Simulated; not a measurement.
Results at the PBE0-D4/def2-TZVP geometry: size of the dipole moment (PBE/def2-TZVPP) 0.38 D; HOMO–LUMO gap (ωB97M-V/def2-TZVPP) 11.62 eV; HOMO energy (B3LYP/def2-TZVPP) -8.03 eV.

Each molecule was computed in one conformer, which needn't be the lowest.

Problem. Which molecule gave them?
A. `C[SiH2][O][GeH2][CH3]`
B. `C[SiH2][SiH](C)F`
C. `C=C[SiH](F)N[SiH2]F`
D. `O[SiH2]N[SiH](O)Cl`

Solution. C. The others give `C[SiH2][O][GeH2][CH3]`: 1.94, 12.47, -7.82; `O[SiH2]N[SiH](O)Cl`: 1.95, 12.08, -7.74; `C[SiH2][SiH](C)F`: 1.06, 11.36, -7.56.

B3LYP here is the variant with VWN-RPA as its local correlation; programs differ in this.

Wall time of a run on species here: PBE0-D4/def2-TZVP vibrational analysis, 1.8 min. It ran on 4 threads of AMD EPYC 9R45. Shared host; development build.
